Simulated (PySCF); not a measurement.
Species: Cu(AsH3)(SeMe), CH6AsCuSe (singlet state).
Geometry (PBE0-D3(BJ)/def2-SVP, Å), atoms numbered from 1 in this order:
```xyz
10
CH6AsCuSe angstrom
Cu     0.3024   -0.8368    0.1293
As     0.3239   -0.8299    2.4311
H      1.0404    0.2691    3.1822
H      0.9260   -1.9934    3.1840
H     -0.9750   -0.7607    3.2020
Se     0.2675   -0.8683   -2.1279
C     -0.3520    0.9735   -2.4372
H     -1.3580    1.1326   -2.0271
H     -0.3911    1.1277   -3.5244
H      0.3406    1.7094   -2.0075
```

The calculation used PySCF, TDDFT B3LYP/def2-SVPD, vertical, gas phase, core orbitals frozen in the response. Relativistic effects, spin–orbit coupling among them, are left out although an element past zinc is present.

Transition dipole moments from the ground state, in atomic units and in the frame of the coordinates above (overall signs are arbitrary), for the states with f of 0.002 or more among the lowest 9:

```json
{"state": "S2", "E (eV)": "3.217", "μx": "-0.303", "μy": "-0.096", "μz": "-0.019"}
{"state": "S3", "E (eV)": "3.322", "μx": "-0.038", "μy": "0.093", "μz": "-0.861"}
{"state": "S4", "E (eV)": "3.955", "μx": "0.086", "μy": "-0.270", "μz": "-0.161"}
{"state": "S5", "E (eV)": "4.118", "μx": "-0.288", "μy": "-0.095", "μz": "-0.014"}
{"state": "S6", "E (eV)": "4.388", "μx": "-0.026", "μy": "0.012", "μz": "-1.153"}
{"state": "S8", "E (eV)": "4.792", "μx": "0.575", "μy": "0.189", "μz": "-0.001"}
{"state": "S9", "E (eV)": "5.068", "μx": "0.020", "μy": "0.006", "μz": "-0.155"}
```

Task: Work out the oscillator strengths.

Result: f = (2/3) ΔE |μ|² with ΔE in hartree (27.2114 eV).

```csv
state,|μ|² (au),|μ| (D),f
S2,0.102,0.81,0.008
S3,0.751,2.20,0.061
S4,0.106,0.83,0.010
S5,0.092,0.77,0.009
S6,1.330,2.93,0.143
S8,0.367,1.54,0.043
S9,0.024,0.40,0.003
```

Task: Which bond between heavy atoms lies closest to the direction of the S6 transition dipole?

Result: Cu1–As2 and Cu1–Se6, at 1° from it; next Se6–C7 at 80°.

Task: What angle do the transition dipoles of S3 and S8 make?

Result: |cos θ| = |μa·μb| / (|μa| |μb|) = 0.01, so θ ≈ 90° (taken between 0 and 90°, since the signs are arbitrary).

Task: What peak molar absorption coefficient would the strongest computed level give as a lone Gaussian band 0.3 eV wide at half height?

Result: ε(max) = 2.175×10⁸ f / FWHM, with the width in cm⁻¹. S6: 2.175×10⁸ × 0.1430 / 2420 ≈ 13000 L mol⁻¹ cm⁻¹.

Time and hardware: the TDDFT B3LYP/def2-SVPD run behind this (10 atoms in its input) took 56 s (wall time) on one thread of Arm Neoverse V1, with a peak memory of 0.8 GiB. The host was shared, so the time is rough.
